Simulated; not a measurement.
A structure relaxed at PBE-D4/def2-SVP, charge 1, singlet:

```xyz
47

C     1.219   -0.148    0.955
C     1.301   -0.098   -2.704
C     0.086    1.217    2.741
C     0.153    1.248   -0.913
C    -0.186   -1.290    2.704
C    -0.115   -1.224   -0.953
C    -1.252    0.121    0.911
C    -1.206    0.174   -2.740
C     1.340    1.086    1.861
C     1.069   -1.406    1.823
C    -0.068   -0.048    3.610
C     1.414    1.126   -1.781
C     1.146   -1.348   -1.821
N     0.002   -0.001    0.000
C     0.062    0.051   -3.610
C    -1.136    1.356    1.817
C    -1.078    1.399   -1.819
C    -1.406   -1.137    1.779
C    -1.346   -1.079   -1.859
H     2.108   -0.235    0.309
H     2.216   -0.188   -3.323
H     0.172    2.115    3.385
H     0.238    2.114   -0.238
H    -0.297   -2.203    3.321
H    -0.220   -2.109   -0.305
H    -2.115    0.225    0.235
H    -2.102    0.281   -3.384
H     2.243    0.936    2.487
H     1.531    2.010    1.280
H     1.982   -1.473    2.450
H     1.057   -2.332    1.214
H     0.804   -0.152    4.289
H    -0.966    0.041    4.256
H     2.337    1.092   -1.168
H     1.485    2.060   -2.375
H     2.053   -1.532   -1.211
H     1.017   -2.255   -2.445
H     0.168    0.946   -4.258
H    -0.024   -0.824   -4.287
H    -1.102    2.297    1.232
H    -2.071    1.407    2.411
H    -0.926    2.322   -2.415
H    -2.003    1.571   -1.235
H    -1.571   -2.045    1.166
H    -2.333   -1.005    2.373
H    -1.392   -1.993   -2.485
H    -2.290   -1.068   -1.278
```

(1) Give its formula and point group.

(2) Summarise the bond lengths by kind (pairs closer than 1.2 times the sum of covalent radii, bridged metal pairs left out).

Results:

(1) C₁₈H₂₈N⁺, a doped nanocrystal cut from the lattice of diamond (N on an inner site). Point group D2d (tolerance 0.1 Å).

(2) 20 × C–C 1.54 Å; 4 × C–N 1.55 Å; 28 × C–H 1.10 to 1.11 Å.

Single mean-field runs in def2-SVP are fitted with def2-universal-jkfit.

Run time: the PBE-D4/def2-SVP relaxation behind this (47 atoms in its input) needed 18 s of wall time on one NVIDIA H100 GPU, with 2 threads of AMD EPYC 7R13. Launch command: `dft run in.yaml --threads 2 --pin off --events-out ev --progress --plain --max-ram 32768MiB --backend cuda --devices 0, --max-vram 18GiB`. The host and GPU were shared, and the program was a development build.
